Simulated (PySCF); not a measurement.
## ¹⁵N chemical shifts

PySCF calculation with shieldings: GIAO PBE0/pcSseg-1 and GFN2-xTB structure; one computed conformer, non-relativistic, fast rotation and ring inversion assumed for equivalent nuclei, isolated molecule.

Shieldings were converted by a linear fit to measured shifts: ¹⁵N (scatter 6.3 ppm rms vs CH3NO2, solution or neat liquid). Occasional misses reach two or three times the rms, and more in compound classes unlike the fitted ones.

Q: Give the ¹⁵N shifts of `C=CN([SiH3])[SiH2]F`, `N#C[C@@H]1C[C@H](Cl)C[C@@H]1Cl`, `N#CCP`, `NC[C@H]1CC[Si]1(N)N`, `CCc1cc(F)nn1CC`, `CNC[C@@H]1C[C@H](C#N)[C@H]1F`, `C#CC#CC#N`.

A: 
```
                                                              compound                             environment  δ (ppm)
                                                   C=CN([SiH3])[SiH2]F                        enamine nitrogen   -333.3
                                        N#C[C@@H]1C[C@H](Cl)C[C@@H]1Cl                        nitrile nitrogen   -110.0
                                                                 N#CCP                        nitrile nitrogen   -116.2
           [NH2:1][CH2:2][C@H:3]1[CH2:4][CH2:5][Si:6]1([NH2:7])[NH2:8]                      N1: amine nitrogen   -348.6
           [NH2:1][CH2:2][C@H:3]1[CH2:4][CH2:5][Si:6]1([NH2:7])[NH2:8]          N8: nitrogen bonded to Si, 2 H   -373.4
           [NH2:1][CH2:2][C@H:3]1[CH2:4][CH2:5][Si:6]1([NH2:7])[NH2:8]          N7: nitrogen bonded to Si, 2 H   -374.5
      [CH3:1][CH2:2][c:3]1[cH:4][c:5]([F:6])[n:7][n:8]1[CH2:9][CH3:10]  N7: pyridine-type nitrogen of an azole   -110.6
      [CH3:1][CH2:2][c:3]1[cH:4][c:5]([F:6])[n:7][n:8]1[CH2:9][CH3:10]          N8: pyrrole-type ring nitrogen   -197.7
[CH3:1][NH:2][CH2:3][C@@H:4]1[CH2:5][C@H:6]([C:7]#[N:8])[C@H:9]1[F:10]                    N8: nitrile nitrogen   -114.7
[CH3:1][NH:2][CH2:3][C@@H:4]1[CH2:5][C@H:6]([C:7]#[N:8])[C@H:9]1[F:10]                      N2: amine nitrogen   -352.7
                                                             C#CC#CC#N                        nitrile nitrogen   -110.8
```

Timing: 7 timed runs behind this (PBE0/pcSseg-1 NMR shielding; inputs of 7 to 21 atoms) took 10 to 81 s of wall time each (median 46 s), on one thread of various AMD EPYC, Arm Neoverse and Intel Xeon processors (where recorded). Some hosts were shared with other jobs, which can slow a run.
